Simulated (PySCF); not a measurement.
Cartesian coordinates (Å):
```xyz
8

B     -1.5148     0.4126    -0.0174
N     -0.1016     0.1148    -0.0872
C      1.1527    -0.3132    -0.3949
H     -1.8969     1.0867     0.8809
H     -2.1939    -0.0488    -0.8809
H      1.8212     0.5626    -0.5290
H      1.5748    -0.8769     0.4626
H      1.1586    -0.9378    -1.3021
```
Charge +1, spin multiplicity 3.

What total energy and highest occupied spin orbital does B3LYP-D3(BJ)/def2-TZVP in PySCF 2.14.0 give?


- total energy = -120.3721 Ha
- highest occupied spin orbital = -14.56 eV
